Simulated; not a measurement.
Electron density at the nucleus (e/bohr^3) across the periodic table, ions of charge +3 in their NIST ground configurations, period by period with the f blocks last; some elements are not shown. Calculated with a radial shooting solver on a logarithmic mesh with Libxc functionals: scalar-relativistic Kohn-Sham, PBE, spin-unpolarised, spherical densities, finite nucleus; Fermi nuclear charge, rms radius of each element as measured or else 0.836 A^(1/3) + 0.57 fm.

B 70.9  C 130  N 217  O 329  F 474  Ne 658
Mg 1.17e+03  Al 1.5e+03  Si 1.91e+03  P 2.4e+03  S 2.96e+03  Cl 3.61e+03  Ar 4.36e+03
K 5.22e+03  Ca 6.19e+03  Sc 7.3e+03  Ti 8.54e+03  V 9.94e+03  Cr 1.15e+04  Mn 1.33e+04  Fe 1.52e+04  Co 1.74e+04  Ni 1.98e+04  Cu 2.24e+04  Zn 2.53e+04  Ga 2.85e+04  Ge 3.21e+04  As 3.6e+04  Se 4.03e+04  Br 4.5e+04  Kr 5.02e+04
Rb 5.58e+04  Sr 6.2e+04  Zr 7.61e+04  Nb 8.41e+04  Mo 9.27e+04  Tc 1.02e+05  Ru 1.12e+05  Rh 1.24e+05  Pd 1.36e+05  Ag 1.49e+05  Cd 1.64e+05  In 1.79e+05  Sn 1.97e+05  Sb 2.15e+05  Te 2.35e+05  I 2.57e+05  Xe 2.81e+05
Cs 3.07e+05  Ba 3.34e+05  Lu 1.18e+06  Hf 1.28e+06  Ta 1.39e+06  W 1.52e+06  Re 1.65e+06  Os 1.79e+06  Ir 1.95e+06  Pt 2.12e+06  Au 2.3e+06  Hg 2.5e+06  Tl 2.72e+06  Pb 2.96e+06  Bi 3.21e+06  Po 3.49e+06  At 3.81e+06  Rn 4.09e+06
Fr 4.46e+06  Ra 4.85e+06  Lr 1.78e+07  Rf 1.95e+07  Db 2.14e+07  Sg 2.34e+07  Bh 2.57e+07  Hs 2.82e+07
La 3.65e+05  Ce 3.98e+05  Pr 4.34e+05  Nd 4.72e+05  Pm 5.14e+05  Sm 5.57e+05  Eu 6.06e+05  Gd 6.58e+05  Tb 7.2e+05  Dy 7.78e+05  Ho 8.47e+05  Er 9.2e+05  Tm 1e+06  Yb 1.09e+06
Ac 5.31e+06  Th 5.73e+06  Pa 6.3e+06  U 6.77e+06  Np 7.47e+06  Pu 8.03e+06  Am 8.75e+06  Cm 9.65e+06  Bk 1.05e+07  Cf 1.15e+07  Es 1.26e+07  Fm 1.37e+07  Md 1.5e+07  No 1.64e+07

Cost: 102 timed runs behind this needed 0.04 to 5.2 s of wall time each (median 0.16 s), on one thread (processor not recorded).
